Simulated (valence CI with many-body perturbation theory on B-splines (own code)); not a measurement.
The numbers below are computed, except where a source is named.
## Level structure of No⁹⁷⁺

Level of theory: relativistic CI+MBPT: three valence electrons over a frozen Dirac-Fock core [He], radial functions for each j: 11 s, 11 p, 10 d, 8 f, 5 g, 2 h, with the one-electron correlation potential Σ1, the two-electron term Σ2, the three-electron term Σ3, Breit, model QED; selected CI, second order for the rest, scaled by the run's own slope (own B-spline code, finite nucleus).

The last digits are not significant, and no measured levels were compared; by estimate large intervals hold to a few tenths of a per cent, small ones and those within an open d or f shell to about a per cent.

Levels 1 to 45 of 195, with energies above the lowest level, (2s^2 2p1/2) J=1/2. "Leading %" is the weight of the configuration and term that name the level; weights of strongly mixed levels are sums over their largest components and can fall short. In the jj column 3d3/2^4 stands for four electrons in 3d with j = 3/2.

```
No.  Configuration  Term    J  E (eV)  Leading %      g              Leading jj
  1          2s²2p   ²P°  1/2       0        100  0.556      2s^2 2p1/2 (100 %)
  2          2s2p²    ⁴P  1/2     486         46  1.918      2s 2p1/2^2 (100 %)
  3          2s²2p   ²P°  3/2    6885         99  1.262       2s^2 2p3/2 (99 %)
  4          2s2p²    ⁴P  3/2    7223         89  1.574  2s 2p1/2 2p3/2 (100 %)
  5          2s2p²    ²D  5/2    7264         66  1.251  2s 2p1/2 2p3/2 (100 %)
  6          2s2p²    ²D  3/2    7391         60  0.940  2s 2p1/2 2p3/2 (100 %)
  7          2s2p²    ²P  1/2    7394         67  1.275  2s 2p1/2 2p3/2 (100 %)
  8            2p³   ²P°  3/2    7882         50  1.266    2p1/2^2 2p3/2 (99 %)
  9          2s2p²    ⁴P  5/2   14131         66  1.384      2s 2p3/2^2 (100 %)
 10          2s2p²    ²S  1/2   14307         67  1.883      2s 2p3/2^2 (100 %)
 11          2s2p²    ²P  3/2   14308         57  1.135      2s 2p3/2^2 (100 %)
 12            2p³   ⁴S°  3/2   14682         56  1.403   2p1/2 2p3/2^2 (100 %)
 13            2p³   ²D°  5/2   14698        100  1.121   2p1/2 2p3/2^2 (100 %)
 14            2p³   ²P°  1/2   14798        100  0.555   2p1/2 2p3/2^2 (100 %)
 15            2p³   ²P°  3/2   21648         50  1.258         2p3/2^3 (100 %)
 16          2s²3s    ²S  1/2   23693         98  1.956          2s^2 3s (98 %)
 17          2s²3p   ²P°  1/2   23842         97  0.628       2s^2 3p1/2 (97 %)
 18         2s2p3s   ⁴P°  1/2   24012         86  2.342      2s 2p1/2 3s (99 %)
 19         2s2p3s   ⁴P°  3/2   24045         57  1.473     2s 2p1/2 3s (100 %)
 20         2s2p3s   ²P°  1/2   24106         96  0.595      2s 2p1/2 3s (99 %)
 21         2s2p3p    ⁴D  1/2   24135         72  0.212  2s 2p1/2 3p1/2 (100 %)
 22         2s2p3p    ⁴D  3/2   24167         38  1.027  2s 2p1/2 3p1/2 (100 %)
 23         2s2p3p    ⁴P  1/2   24261         44  1.844   2s 2p1/2 3p1/2 (99 %)
 24          2p²3s    ⁴P  1/2   24574         44  1.959       2p1/2^2 3s (98 %)
 25          2p²3p   ²P°  1/2   24684         48  0.620    2p1/2^2 3p1/2 (98 %)
 26          2s²3p   ²P°  3/2   25877         99  1.302       2s^2 3p3/2 (99 %)
 27          2s²3d    ²D  3/2   25959         98  0.768       2s^2 3d3/2 (98 %)
 28         2s2p3p    ⁴P  3/2   26195         32  1.375  2s 2p1/2 3p3/2 (100 %)
 29         2s2p3p    ²D  5/2   26231         43  1.273  2s 2p1/2 3p3/2 (100 %)
 30         2s2p3p    ²D  3/2   26241         42  1.208  2s 2p1/2 3p3/2 (100 %)
 31         2s2p3p    ²P  1/2   26245         45  1.348  2s 2p1/2 3p3/2 (100 %)
 32         2s2p3d   ⁴F°  3/2   26263         66  0.583  2s 2p1/2 3d3/2 (100 %)
 33         2s2p3d   ²F°  5/2   26299         39  0.956  2s 2p1/2 3d3/2 (100 %)
 34         2s2p3d   ²P°  3/2   26320         30  1.081  2s 2p1/2 3d3/2 (100 %)
 35         2s2p3d   ⁴D°  1/2   26325         51  0.458  2s 2p1/2 3d3/2 (100 %)
 36          2s²3d    ²D  5/2   26423         98  1.171       2s^2 3d5/2 (98 %)
 37         2s2p3d   ⁴P°  5/2   26732         32  1.280  2s 2p1/2 3d5/2 (100 %)
 38          2p²3p   ²P°  3/2   26734         33  1.280    2p1/2^2 3p3/2 (88 %)
 39         2s2p3d   ²F°  7/2   26767         43  1.188  2s 2p1/2 3d5/2 (100 %)
 40         2s2p3d   ²F°  5/2   26783         43  1.065  2s 2p1/2 3d5/2 (100 %)
 41         2s2p3d   ²P°  3/2   26796         35  1.162   2s 2p1/2 3d5/2 (89 %)
 42          2p²3d    ²D  3/2   26803         44  0.767    2p1/2^2 3d3/2 (99 %)
 43          2p²3d    ²D  5/2   27275         38  1.171    2p1/2^2 3d5/2 (99 %)
 44         2s2p3s   ⁴P°  5/2   30924        100  1.527     2s 2p3/2 3s (100 %)
 45         2s2p3s   ²P°  3/2   30972         74  1.350     2s 2p3/2 3s (100 %)
```

The ionisation energy to 2s² ¹S0 of the next ion comes out as 41189 eV (NIST: 41200 ± 400 eV (theoretical)). All 195 levels together are meant to be complete up to 37091 eV.

Cost: the calculation behind this took 98 s (wall time) on one thread of Arm Neoverse V1. The host was shared, so the time is rough.
